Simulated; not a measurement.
Q: Species: Cm40+. Configuration: [Kr] 4d10 4f10 (the NIST ground configuration). All-electron calculation, Dirac Kohn-Sham, PBE, spin-unpolarised, spherical densities, point nucleus; open shells are shared between the two j in proportion to 2j + 1. Program: a radial shooting solver on a logarithmic mesh with Libxc functionals.

Spin-orbit splittings of the eigenvalues, e(l+1/2) - e(l-1/2), with zeta = 2 splitting/(2l+1) and mean radii in bohr:

| shell | occ. | splitting (eV) | zeta (eV) | <r> j=l-1/2 | <r> j=l+1/2 |
|---|---|---|---|---|---|
| 2p | 6 | 4749 | 3166 | 0.04251 | 0.05331 |
| 3p | 6 | ? | ? | 0.1288 | 0.1479 |
| 3d | 10 | 220.8 | 88.31 | 0.1272 | 0.1327 |
| 4p | 6 | 317.4 | 211.6 | 0.2881 | 0.3215 |
| 4d | 10 | 59.85 | 23.94 | 0.3128 | 0.3220 |
| 4f | 10 | 17.34 | 4.954 | 0.2986 | 0.3027 |

Estimate the 3p splitting.

A: 1114 eV (zeta = 742.7 eV).

Run time: the calculation behind this took 0.1 s on one thread (processor not recorded).
